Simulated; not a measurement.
The gradient vanishes at this geometry of [SiF2]+.

```xyz
3

Si     0.0000     0.0000     0.0000
F      0.0000     0.0000     1.5697
F      0.0000     0.0000    -1.5697
```
Charge +1, spin multiplicity 2.

Problem. A frequency calculation with PBE/def2-TZVP, unrestricted as run follows. What does it show?

Solution. Saddle of order 2, 330i, 330i cm⁻¹. Modes (cm⁻¹): 330i, 330i, 710, 1065. The lowest imaginary mode moves mainly Si1, F2, F3. Stepping along it and relaxing lowers the energy by 70.2 kJ/mol: the bonds are kept, in a shape that is bent, 121° (that point against this one: sorted bond angles differing by up to 59°), and the point group is then C2v (minimum). At the final point <S²> = 0.75.
